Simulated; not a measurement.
Consider the ligand exchange at the Si–O bond: `F[SiH2]O[SiH2]F` + `CO[SiH2]S` → `CO[SiH2]S[SiH2]F` + `O[SiH2]F`.

Gas-phase electronic energies from the program, PBE0-D4/def2-TZVP geometries. CCSD(T)/CBS is the MP2 limit (def2-TZVPP, def2-QZVPP) plus CCSD(T) − MP2 in def2-TZVPP, frozen cores. This one scheme is used for every species. Functionals use def2-TZVPP. B3LYP here is the variant with VWN-RPA as its local correlation; programs differ in this. HSE06 is defined as in plane-wave codes. Each species was taken in one conformer, which may not be the lowest.

| level | ΔE (kcal/mol) | difference from CCSD(T)/CBS |
| --- | --- | --- |
| LDA (SPW92) | 7.5 | -3.8 |
| PBE-D4 | 6.7 | -4.6 |
| revPBE-D4 | 6.4 | -4.9 |
| r2SCAN-D4 | 9.9 | -1.4 |
| B97M-V | 11.1 | -0.2 |
| PBE0-D4 | 8.4 | -2.9 |
| B3LYP-D4 | 11.4 | 0.1 |
| r2SCANh-D4 | 10.2 | -1.1 |
| r2SCAN0-D4 | 10.7 | -0.6 |
| HSE06-D4 | 8.3 | -3.0 |
| BHLYP-D4 | 13.3 | 2.0 |
| CAM-B3LYP-D4 | 13.0 | 1.7 |
| ωB97X-V | 11.0 | -0.3 |
| B2PLYP | 12.8 | 1.5 |
| PBE-QIDH | 10.6 | -0.7 |
| PBE | 8.0 | -3.3 |
| revPBE | 8.6 | -2.7 |
| BLYP | 12.7 | 1.4 |
| r2SCAN | 10.3 | -1.0 |
| PBE0 | 9.5 | -1.8 |
| r2SCANh | 10.6 | -0.7 |
| r2SCAN0 | 11.1 | -0.2 |
| HSE06 | 9.4 | -1.9 |
| BHLYP | 15.1 | 3.8 |
| CAM-B3LYP | 14.3 | 3.0 |
| LC-ωPBE | 10.9 | -0.4 |
| RPA@PBE/def2-TZVPP | 12.9 | 1.6 |
| HF/def2-SVP | 16.6 | 5.3 |
| MP2/def2-SVP | 11.1 | -0.2 |
| CCSD/def2-SVP | 12.6 | 1.3 |
| CCSD(T)/def2-SVP | 11.7 | 0.4 |
| HF/def2-TZVPP | 18.4 | 7.1 |
| MP2/def2-TZVPP | 11.0 | -0.3 |
| SCS-MP2/def2-TZVPP | 12.9 | 1.6 |
| CCSD(T)/def2-TZVPP | 12.0 | 0.7 |
| HF/def2-QZVPP | 19.1 | 7.8 |
| MP2/def2-QZVPP | 10.8 | -0.5 |
| SCS-MP2/def2-QZVPP | 12.7 | 1.4 |
| MP2/CBS(def2) | 10.2 | -1.1 |
| CCSD/CBS(def2) | 12.6 | 1.3 |
| CCSD(T)/CBS | 11.3 | 0 |

Largest T1 diagnostic among the species: 0.012.

Leaving LDA and LC-ωPBE aside and taking each functional with its dispersion term where it has one, the values spread over 6.9 kcal/mol, from revPBE-D4 to BHLYP-D4. The D4 term adds −2.0 kcal/mol with B3LYP and −1.2 kcal/mol with PBE0; it sums over pairs of atoms, weighted by their polarisabilities, and B3LYP, whose exchange is more repulsive, gets the larger term.

CCSD(T)/CBS has its own doubt, a few kJ/mol and more with outer-core shells, so smaller differences from it don't rank the levels.

Wall-clock times of runs on species here (6 to 13 atoms): revPBE-D4/def2-TZVPP single point (4 runs), 1.1 to 3 s each on 2 to 4 threads, plus one NVIDIA H100 GPU for one of the runs; LC-wPBE/def2-TZVPP single point (2 runs), 3 to 3.4 s each on 2 threads, plus one NVIDIA H100 GPU for one of the runs; wB97X-V/def2-TZVPP single point (4 runs), 4.3 to 11 s each on 2 to 4 threads, plus one NVIDIA H100 GPU for one of the runs; PBE0-D4/def2-TZVP vibrational analysis (4 runs), 38 s to 2.6 min each on 2 to 4 threads, plus one NVIDIA H100 GPU for 2 of the runs. The processor was AMD EPYC 7R13 (where recorded). Some hosts and some GPUs were shared with other jobs. The program was a development build.
